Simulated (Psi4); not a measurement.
AlBr3 (SMILES [Br][Al]([Br])[Br]), singlet, at a GFN2-xTB geometry (such geometries of metal compounds can be far from the true shape).

Here is a job for Psi4.
```
memory 2 GB

molecule mol {
0 1
  Al   -0.000000   -0.000000    0.000000
  Br   -1.799075   -1.338900   -0.104486
  Br   -0.015451    1.984855   -1.048978
  Br    1.814526   -0.645954    1.153464
}

set basis cc-pvtz
set reference rks

energy('cam-b3lyp')
print_variables()
```

**Question.** What is the computed nuclear repulsion energy (Psi4 1.11 with CAM-B3LYP/cc-pVTZ)?

**Answer.** 821.8599 Eh

**Question.** Give the total energy at the level CAM-B3LYP/cc-pVTZ.

**Answer.** -7965.6324 Eh

**Question.** Predict the number of basis functions from CAM-B3LYP/cc-pVTZ.

**Answer.** 163

**Question.** Estimate the dipole moment that CAM-B3LYP/cc-pVTZ returns for this input.

**Answer.** 0.00 D
